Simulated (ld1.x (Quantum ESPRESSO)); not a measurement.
**An odd input for ld1.x (Quantum ESPRESSO) 7.5 (americium (Am))**

Command:

```bash
ld1.x < Am.in > Am.out
```

Input:

```
&input
   title='Am', zed=95., rel=1, dft='PBE', iswitch=3,
   config='[Rn] 5f7 6d0 7s2 7p0',
   nld=4, rlderiv=4.55, eminld=-2.0, emaxld=5.0, deld=0.02
 /
 &inputp
   pseudotype=1, tm=.true., lloc=3,
   nlcc=.false.,
   file_pseudopw='Am.pp', file_wfcaegen='ae.wfc', file_wfcncgen='nc.wfc'
 /
4
7S  1  0   2.00   0.00  3.55  3.55  0.0
7P  3  1   0.00   0.00  4.20  4.20  0.0
6D  3  2   0.00   0.00  4.05  4.05  0.0
5F  4  3   7.00   0.00  1.75  1.75  0.0
 &test
   configts(1)='5f7 6d0 7s2 7p0'
 /
```

This is an input that runs to its end, with one change: pseudo principal number of 7P raised by one.

Task: How does the run end?

Result: The program runs through. The occupied levels of the test differ from the all-electron ones by at most 0.00000 Ry (unchanged input: 0.00000 Ry).

```
     mesh =1293 r(mesh) =  99.09937 xmin = -7.00 dx = 0.01250

     n l     nl             e AE (Ry)        e PS (Ry)    De AE-PS (Ry)
     4 3     5F   1( 7.00)       -0.18590       -0.18589       -0.00000
     3 2     6D   1( 0.00)       -0.08637       -0.08637        0.00000
     1 0     7S   1( 2.00)       -0.28493       -0.28493        0.00000
     2 1     7P   1( 0.00)       -0.06885       -0.06887        0.00003

     eps = 7.3E-15  iter = 19

     Etot =  -60780.850970 Ry,  -30390.425485 Ha, -826965.606049 eV
     Etotps =   -40.802295 Ry,     -20.401147 Ha,    -555.143500 eV

     Ekin =      87.472903 Ry,      43.736452 Ha,    1190.129477 eV
     Encl =    -162.194972 Ry,     -81.097486 Ha,   -2206.775015 eV
     Ehrt =      41.259347 Ry,      20.629673 Ha,     561.362012 eV
     Ecxc =      -7.971166 Ry,      -3.985583 Ha,    -108.453242 eV
     Epseu=       0.631594 Ry,       0.315797 Ha,       8.593268 eV

     ---------------------- End of pseudopotential test ----------------------
```

Time and hardware: of two timed runs behind this, the shorter needed 0.71 s of wall time and the longer 4.2 s, on one thread (processor not recorded).
